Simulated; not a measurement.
Bk LXXX, 18 electrons, occupied as [Ar] (the NIST ground configuration).

Method: Dirac Kohn-Sham, relativistic LDA (MacDonald-Vosko exchange, VWN5 correlation), spin-unpolarised, spherical densities, finite nucleus; Fermi nuclear charge, rms radius 5.82 fm (estimated from 0.836 A^(1/3) + 0.57 fm); computed with a radial shooting solver on a logarithmic mesh with Libxc functionals.

Energy parts (eV):
| part | energy |
|---|---|
| total | -657529.46 |
| kinetic | 870508.36 |
| electron-nucleus | -1581729.42 |
| Hartree | 58392.77 |
| exchange-correlation | -4701.18 |

Orbitals (lengths in bohr, moments of r in powers of bohr):
orbital  occ.  eigenvalue (eV)      <r>
1s1/2       2        -137814.5  0.01267
2s1/2       2        -31913.60  0.05191
2p1/2       2        -31171.91  0.04169
2p3/2       4        -26187.32  0.05229
3s1/2       2        -12554.06   0.1290
3p1/2       2        -12274.05   0.1199
3p3/2       4        -10934.73   0.1361
3d3/2       0        -10582.90   0.1155
3d5/2       0        -10299.62   0.1202
4s1/2       0        -6573.244   0.2450

The highest occupied level is 3p3/2 at -10934.7 eV. Summed over all electrons, <r^2> = 0.1828 bohr^2, which gives a Langevin (diamagnetic) susceptibility term of -0.145 x 10^-6 cm^3/mol.

The calculation behind this needed 0.05 s of wall time on one thread (processor not recorded).
